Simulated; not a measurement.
Harmonic frequencies (cm⁻¹) at PBE0-D4/def2-TZVP from the program: 398, 509, 547, 677, 821, 911, 997, 1164, 1299, 1608, 2170, 3141.

Which molecule is it?
A. `OB(F)[SiH3]`
B. `C1=N[AsH]O1`
C. `FB1CC1F`
D. `[NH2][Zn][CH2]F`

B.

Wall-clock times of runs on species here: PBE0-D4/def2-TZVP vibrational analysis (4 runs), 69 s to 2 min each. They ran on 2 threads of Arm Neoverse V2 or Intel Xeon Platinum 8488C. Shared hosts; development build.
